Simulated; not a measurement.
Program: an electronic-structure code.

input.yaml

```yaml
crystal:
  periodic: [false, false, false]
  atoms:
    - { symbol: Al, position_ang: [-0.063681, 0.262542, 0.302691] }
    - { symbol: Cl, position_ang: [0.175429, 1.379695, 2.088195] }
    - { symbol: H, position_ang: [1.127612, 0.131598, -0.731619] }
    - { symbol: Cl, position_ang: [-2.059411, -0.149226, -0.325353] }
    - { symbol: Si, position_ang: [-0.328941, -2.899098, 1.028886] }
    - { symbol: H, position_ang: [-0.439793, -3.165267, -0.438457] }
    - { symbol: H, position_ang: [0.646038, -3.835516, 1.681522] }
    - { symbol: H, position_ang: [-1.651823, -2.891838, 1.725668] }
    - { symbol: H, position_ang: [0.28797, -1.509291, 1.219467] }
basis:
  gaussian: { orbitals: def2-SVP }
hamiltonian:
  xc: pbe
neb:
  order_check: false
  images: 7
  f_tol: 0.05
  max_iterations: 8
  initial_path: linear
  final_atoms:
    - { symbol: Al, position_ang: [-0.04382199, -0.4577646, -0.25170034] }
    - { symbol: Cl, position_ang: [0.00661143, 0.36782657, 2.29599625] }
    - { symbol: H, position_ang: [1.30878471, 0.24035752, -0.72469641] }
    - { symbol: Cl, position_ang: [-1.88251441, 0.40782938, -0.9181505] }
    - { symbol: Si, position_ang: [-0.24084627, -2.73903769, 0.65973145] }
    - { symbol: H, position_ang: [-1.06051298, -3.73531823, -0.11622942] }
    - { symbol: H, position_ang: [1.07890889, -3.3840366, 1.00360548] }
    - { symbol: H, position_ang: [-0.95104802, -2.57549141, 2.0060842] }
    - { symbol: H, position_ang: [-0.52216137, -0.80076594, 2.59635929] }
  n_images: 5
```

Command:

```bash
$ dft run input.yaml --threads 2 --pin off --max-ram 3072MiB --backend cpu --events-out ev --progress --plain --runs-dir out
```

**Question.** Does this input run?

**Answer.** The program refused the input.

```
Error: YAML parse error: error: line 33 column 3: unknown field `n_images`, expected one of images, spring, climbing, order_check, relax_end_points, f_tol, exx_force_gate, max_iterations, max_displacement, density_extrapolation, optimiser, initial_path, freeze_fraction, magnetization_jump, magnetization_bend, levels_near_fermi, parallel_images, constraints, final_atoms
  --> <input>:33:3
   |
31 |     - { symbol: H, position_ang: [-0.95104802, -2.57549141, 2.00608…
32 |     - { symbol: H, position_ang: [-0.52216137, -0.80076594, 2.59635…
33 |   n_images: 5
   |   ^ unknown field `n_images`, expected one of images, spring, climbing, order_check, relax_end_points, f_tol, exx_force_gate, max_iterations, max_displacement, density_extrapolation, optimiser, initial_path, freeze_fraction, magnetization_jump, magnetization_bend, levels_near_fermi, parallel_images, constraints, final_atoms
```

The PBE/def2-SVP path search behind this (9 atoms in its input) lasted 0.02 s of wall time on 2 threads of Arm Neoverse V1. The host was shared, so the time is rough. The program was a development build.
